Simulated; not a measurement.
Results of a calculation; reference values are marked as such.
Ionisation ladder of potassium, from K I to K XIX. Each ion is in the ground configuration listed by NIST, and IE = E(next ion) - E(this ion), with E = 0 for the bare nucleus. Code: a radial shooting solver on a logarithmic mesh with Libxc functionals. Model: Dirac Kohn-Sham, exchange-only PBE, spin-unpolarised, spherical densities, finite nucleus; open shells fill j = l - 1/2 first; Fermi nuclear charge, rms radius 3.4349 fm.

| species | configuration | E (hartree) | IE, Delta-SCF (eV) | -e(HOMO) (eV) | HOMO | <r> HOMO (bohr) | IE, NIST (eV) | kind | error (eV) |
|---|---|---|---|---|---|---|---|---|---|
| K I | [Ar] 4s1 | -601.35667 | 4.057 | 1.920 | 4s1/2 | 5.15 | 4.341 | exp. | -0.284 |
| K II | [Ar] | -601.20758 | 30.679 | 23.672 | 3p3/2 | 1.44 | 31.625 | exp. | -0.946 |
| K III | [Ne] 3s2 3p5 | -600.08014 | 45.574 | 37.915 | 3p3/2 | 1.36 | 45.803 | semi-emp. | -0.229 |
| K IV | [Ne] 3s2 3p4 | -598.40532 | 61.657 | 53.430 | 3p3/2 | 1.30 | 60.92 | semi-emp. | +0.740 |
| K V | [Ne] 3s2 3p3 | -596.13945 | 78.793 | 70.060 | 3p3/2 | 1.25 | 82.7 | semi-emp. | -3.867 |
| K VI | [Ne] 3s2 3p2 | -593.24388 | 97.296 | 88.077 | 3p1/2 | 1.20 | 99.4 | semi-emp. | -2.144 |
| K VII | [Ne] 3s2 3p1 | -589.66832 | 116.26 | 106.65 | 3p1/2 | 1.15 | 117.6 | exp. | -1.3 |
| K VIII | [Ne] 3s2 | -585.39566 | 154.88 | 144.73 | 3s1/2 | 1.09 | 154.87 | semi-emp. | 0.0 |
| K IX | [Ne] 3s1 | -579.70409 | 175.54 | 165.10 | 3s1/2 | 1.06 | 175.82 | semi-emp. | -0.3 |
| K X | [Ne] | -573.25304 | 503.36 | 471.68 | 2p3/2 | 0.345 | 503.7 | semi-emp. | -0.3 |
| K XI | [He] 2s2 2p5 | -554.75482 | 568.55 | 535.50 | 2p3/2 | 0.335 | 566 | semi-emp. | +2.9 |
| K XII | [He] 2s2 2p4 | -533.86116 | 636.38 | 602.03 | 2p3/2 | 0.325 | 631 | semi-emp. | +5.3 |
| K XIII | [He] 2s2 2p3 | -510.47456 | 706.72 | 671.15 | 2p3/2 | 0.317 | 714.7 | semi-emp. | -8.0 |
| K XIV | [He] 2s2 2p2 | -484.50296 | 783.39 | 746.48 | 2p1/2 | 0.307 | 786.3 | semi-emp. | -2.9 |
| K XV | [He] 2s2 2p1 | -455.71393 | 858.54 | 820.65 | 2p1/2 | 0.300 | 860.9 | semi-emp. | -2.4 |
| K XVI | [He] 2s2 | -424.16327 | 968.24 | 935.98 | 2s1/2 | 0.341 | 967.7 | semi-emp. | +0.5 |
| K XVII | [He] 2s1 | -388.58113 | 1031.5 | 1000.3 | 2s1/2 | 0.336 | 1034.5 | theory | -3.1 |
| K XVIII | [He] | -350.67502 | 4637.1 | 4495.1 | 1s1/2 | 0.0802 | 4610.8 | theory | +26.3 |
| K XIX | 1s1 | -180.26344 | 4905.2 | 4777.8 | 1s1/2 | 0.0788 | 4934.0 | theory | -28.8 |

Reference values: NIST Atomic Spectra Database (exp. = measured, semi-emp. = semi-empirical, theory = theoretical value adopted there). Errors are taken from the NIST values before rounding. The ionisation energy per charge of the ion left behind rises most, in proportion, at K XVIII ([He]), from 60.675 to 257.62 eV. Against the entries that are not theoretical the mean signed error is -1.1 % and the largest -6.5 %. Spin polarisation and multiplet splitting are left out, so open shells lie too high by an amount that depends on their filling.

Beside tabulated values, note that spin-unpolarised runs miss the spin-polarisation part of the exchange energy of open shells.

Cost: 19 timed runs behind this took 0.02 to 0.08 s of wall time each (median 0.04 s), on one thread (processor not recorded).
